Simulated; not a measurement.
Results of a calculation; reference values are marked as such.
Species: Np LVIII. Configuration: [Kr].

Level of theory: Dirac Kohn-Sham, PW91, spin-unpolarised, spherical densities, finite nucleus; Fermi nuclear charge, rms radius 5.7436 fm (a radial shooting solver on a logarithmic mesh with Libxc functionals).

Energy parts (eV):
part                       energy
total                  -715483.31
kinetic                 895453.87
electron-nucleus      -1729238.37
Hartree                 128066.10
exchange-correlation     -9764.90

Orbitals (lengths in bohr, moments of r in powers of bohr; r(max) is where P^2 peaks):
[
 {"orbital": "1s1/2", "occ.": "2", "eigenvalue (eV)": "-121988.3", "<1/r>": "124.8", "<r^4>": "1.853e-07", "r(max)": "0.007973", "small-component weight": "1.30e-01"},
 {"orbital": "2s1/2", "occ.": "2", "eigenvalue (eV)": "-25503.47", "<1/r>": "31.68", "<r^4>": "0.00002485", "r(max)": "0.04776", "small-component weight": "3.09e-02"},
 {"orbital": "2p1/2", "occ.": "2", "eigenvalue (eV)": "-24747.88", "<1/r>": "31.66", "<r^4>": "0.00001413", "r(max)": "0.03396", "small-component weight": "3.11e-02"},
 {"orbital": "2p3/2", "occ.": "4", "eigenvalue (eV)": "-20701.19", "<1/r>": "23.10", "<r^4>": "0.00002709", "r(max)": "0.04300", "small-component weight": "2.62e-02"},
 {"orbital": "3s1/2", "occ.": "2", "eigenvalue (eV)": "-8741.673", "<1/r>": "11.70", "<r^4>": "0.0008317", "r(max)": "0.1339", "small-component weight": "1.09e-02"},
 {"orbital": "3p1/2", "occ.": "2", "eigenvalue (eV)": "-8404.047", "<1/r>": "11.61", "<r^4>": "0.0006976", "r(max)": "0.1238", "small-component weight": "1.09e-02"},
 {"orbital": "3p3/2", "occ.": "4", "eigenvalue (eV)": "-7436.490", "<1/r>": "9.352", "<r^4>": "0.001094", "r(max)": "0.1412", "small-component weight": "9.50e-03"},
 {"orbital": "3d3/2", "occ.": "4", "eigenvalue (eV)": "-6912.966", "<1/r>": "9.230", "<r^4>": "0.0006748", "r(max)": "0.1082", "small-component weight": "9.33e-03"},
 {"orbital": "3d5/2", "occ.": "6", "eigenvalue (eV)": "-6715.159", "<1/r>": "8.780", "<r^4>": "0.0007663", "r(max)": "0.1128", "small-component weight": "8.99e-03"},
 {"orbital": "4s1/2", "occ.": "2", "eigenvalue (eV)": "-4164.894", "<1/r>": "5.585", "<r^4>": "0.01187", "r(max)": "0.2835", "small-component weight": "4.89e-03"},
 {"orbital": "4p1/2", "occ.": "2", "eigenvalue (eV)": "-4014.225", "<1/r>": "5.509", "<r^4>": "0.01140", "r(max)": "0.2775", "small-component weight": "4.81e-03"},
 {"orbital": "4p3/2", "occ.": "4", "eigenvalue (eV)": "-3687.583", "<1/r>": "4.724", "<r^4>": "0.01586", "r(max)": "0.3047", "small-component weight": "4.37e-03"}
]

The highest occupied level is 4p3/2 at -3687.6 eV. Summed over all electrons, <r^2> = 1.219 bohr^2, which gives a Langevin (diamagnetic) susceptibility term of -0.966 x 10^-6 cm^3/mol. For comparison, the ionisation energy in NIST's Atomic Spectra Database is 3718 eV (theoretical). In exact Kohn-Sham theory the highest level is minus the ionisation energy; the functional's error, spin-orbit coupling or QED terms that a run lacks, the filling of open shells and the uncertainty of a tabulated value can all part the two.

The calculation behind this took 0.08 s of wall time on one thread (processor not recorded).
